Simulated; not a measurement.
The gradient vanishes at this geometry of CH5 (charge -1), reached from a start meant as [CH5]−, here a trigonal bipyramid (D3h): a planar CH3 with two axial H atoms at a long 1.67 Å from carbon.

```xyz
6

C      0.0000     0.0000     0.0000
H      0.0000     0.0000     1.0728
H      1.6672     0.0000     0.0000
H      0.0000     0.9291    -0.5364
H     -1.6672     0.0000     0.0000
H      0.0000    -0.9291    -0.5364
```
Charge -1, spin multiplicity 1.

Task: Minimum or saddle, according to frozen-core CCSD(T)/def2-TZVPD, restricted?

Result: First-order saddle, 1448i cm⁻¹. Vibrational wavenumbers (cm⁻¹): 1448i, 795, 795, 1099, 1103, 1106, 1106, 1379, 1379, 3184, 3373, 3373. The lowest imaginary mode moves mainly H3, H5. Stepping along it and relaxing lowers the energy by 183.7 kJ/mol: it ends as a complex of CH4 + H (closest contact H2···H5 2.9 Å, total charge -1), and the point group is then C3v (saddle of order 2, 106i, 106i cm⁻¹). Further pushes lead 11.42 kJ/mol lower still, to a minimum (complex of CH4 + H (closest contact H···H 2.0 Å, total charge -1); C3v). Which piece holds the charge is not read from the run. At the first point: The T1 diagnostic is 0.025, a warning sign for a single-reference method.
